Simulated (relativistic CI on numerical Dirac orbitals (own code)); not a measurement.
**Charge states of californium**

These numbers are calculated, not measured: Dirac-Coulomb-Breit CI, orbitals from a KLI potential per configuration, model QED, valence Slater integrals scaled by 0.9 (own radial code, finite nucleus).

Each species is treated in one configuration, given outside its closed core. Radial values are for the open shell of highest l, unscaled and averaged over j; ζ includes the Breit term. Labels give the leading LS character, summed over repeated terms.

```csv
Ion,Configuration,Its lowest level,LS weight (%),⟨r⟩ (bohr),⟨r²⟩ (bohr²),Next level,E (cm⁻¹),g_J,g√(J(J+1))
Cf⁵²⁺,4d10,1S_0,100,,,,,,0.00
Cf⁵³⁺,4d9,2D_5/2,100,0.2888,0.09557,2D_3/2,613850,1.192,3.53
Cf⁵⁴⁺,4d8,3F_4,84,0.2873,0.09457,J = 2 (mixed),38601,1.201,5.37
Cf⁵⁵⁺,4d7,4F_9/2,53,0.2858,0.09358,J = 3/2 (mixed),56048,1.206,6.00
Cf⁵⁶⁺,4d6,J = 4 (mixed),42,0.2843,0.09262,J = 2 (mixed),36017,1.214,5.43
Cf⁵⁷⁺,4d5,J = 5/2 (mixed),28,0.2829,0.09166,J = 5/2 (mixed),578800,1.228,3.63
Cf⁵⁸⁺,4d4,3P_0,62,0.2814,0.09073,5D_1,606860,,0.00
Cf⁵⁹⁺,4d3,J = 3/2 (mixed),43,0.28,0.0898,4F_5/2,616930,0.757,1.47
Cf⁶⁰⁺,4d2,3F_2,70,0.2785,0.0889,3P_0,103290,0.775,1.90
Cf⁶¹⁺,4d,2D_3/2,100,0.2771,0.088,2D_5/2,677020,0.789,1.53
Cf⁶²⁺,3d10 4s2 4p6,1S_0,100,,,,,,0.00
Cf⁶³⁺,3d10 4s2 4p5,2P°_3/2,100,0.2754,0.08636,2P°_1/2,3.4875e+06,1.323,2.56
Cf⁶⁴⁺,3d10 4s2 4p4,3P_2,68,0.2743,0.08569,1S_0,103510,1.328,3.25
Cf⁶⁵⁺,3d10 4s2 4p3,?,?,?,?,?,?,?,?
Cf⁶⁶⁺,3d10 4s2 4p2,3P_0,68,0.2722,0.08438,3P_1,3.5171e+06,,0.00
Cf⁶⁷⁺,3d10 4s2 4p,2P°_1/2,100,0.2712,0.08374,2P°_3/2,3.6175e+06,0.650,0.56
Cf⁶⁸⁺,3d10 4s2,1S_0,100,,,,,,0.00
Cf⁶⁹⁺,3d10 4s,2S_1/2,100,0.258,0.07521,,,1.986,1.72
Cf⁷⁰⁺,3d10,1S_0,100,,,,,,0.00
Cf⁷¹⁺,3d9,2D_5/2,100,0.1227,0.01746,2D_3/2,2.0595e+06,1.179,3.49
Cf⁷²⁺,3d8,3F_4,83,0.122,0.01726,J = 2 (mixed),104570,1.186,5.30
Cf⁷³⁺,3d7,4F_9/2,52,0.1213,0.01706,J = 3/2 (mixed),153940,1.189,5.92
Cf⁷⁴⁺,3d6,J = 4 (mixed),43,0.1206,0.01686,J = 2 (mixed),100490,1.194,5.34
Cf⁷⁵⁺,3d5,J = 5/2 (mixed),29,0.12,0.01667,J = 5/2 (mixed),2.0205e+06,1.203,3.56
```

Problem. Fill in the row of Cf⁶⁵⁺.

Solution. Its lowest level J = 3/2 (mixed); LS weight (%) 49; ⟨r⟩ (bohr) 0.2733; ⟨r²⟩ (bohr²) 0.08503; Next level 4S°_3/2; E (cm⁻¹) 3.4738e+06; g_J 1.333; g√(J(J+1)) 2.58.

Cost: 24 timed runs behind this took 0.06 to 0.096 s of wall time each (median 0.08 s), on one thread (processor not recorded).
